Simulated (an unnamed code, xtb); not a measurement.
One start relaxed at several levels (xtb for GFN2-xTB, else the unnamed code in def2-TZVP; the unnamed code runs restricted): H6S2Si2 (intended: SMILES [SiH3][SiH](S)S), every atom displaced at random, sigma 0.45 A.

```xyz
10

Si     1.4063    -1.1342     0.5919
Si    -0.1768     1.5330     0.1574
S     -0.0395     1.5370    -1.6605
S     -2.3073     1.0500     0.4784
H      2.3131    -0.4020    -0.1084
H     -0.0633    -2.2967     0.0512
H      0.5255    -1.3935     1.7320
H      0.9477     2.0726     0.6655
H      0.1627    -0.5875    -1.6991
H     -2.7683    -0.3788    -0.2084
```
Charge 0, spin multiplicity 1.

Bonds are judged by distance (1.2 times the sum of covalent radii, 1.32 for bridging hydrogen, 1.5 where pieces are held stiffly; atoms across a flat four-ring of two O, N, S or halogen bridges, and doubly bridged s-block atoms, are not joined).

| level | first stationary point | lowering from it (kcal/mol) | final structure | point group | Si–Si bonds (Å) | S–Si bonds (Å) | Si–H bonds (Å) | lowest mode (cm⁻¹) | rough cost (core-s, shared machine) |
|---|---|---|---|---|---|---|---|---|---|
| GFN2-xTB | very flat minimum (lowest mode 9 cm⁻¹; its symmetry is not resolved) | 0.0 | complex of H4Si + H2S2Si (closest contact Si···H 3.0 Å), S=[SiH]S.[SiH4] | C1 | - | 1.982 to 2.139 | 1.444 to 1.469 | 9 | - |
| PBE | minimum | 0.0 | same bonds | Cs | 2.347 | 2.160 | 1.494 to 1.499 | 76 | 400 |
| PBE0 | minimum | 0.0 | same bonds | Cs | [?] | [?] | [?] | 79 | 700 |

Q: Estimate the withheld PBE0 entries.

A: 
- PBE0, Si–Si bonds (Å): 2.338
- PBE0, S–Si bonds (Å): 2.144
- PBE0, Si–H bonds (Å): 1.484 to 1.490

GFN2-xTB: The intended structure (SMILES [SiH3][SiH](S)S) lies 5.49 kcal/mol higher at this level.
GFN2-xTB: Distances between the pieces and their soft modes are only loosely converged.
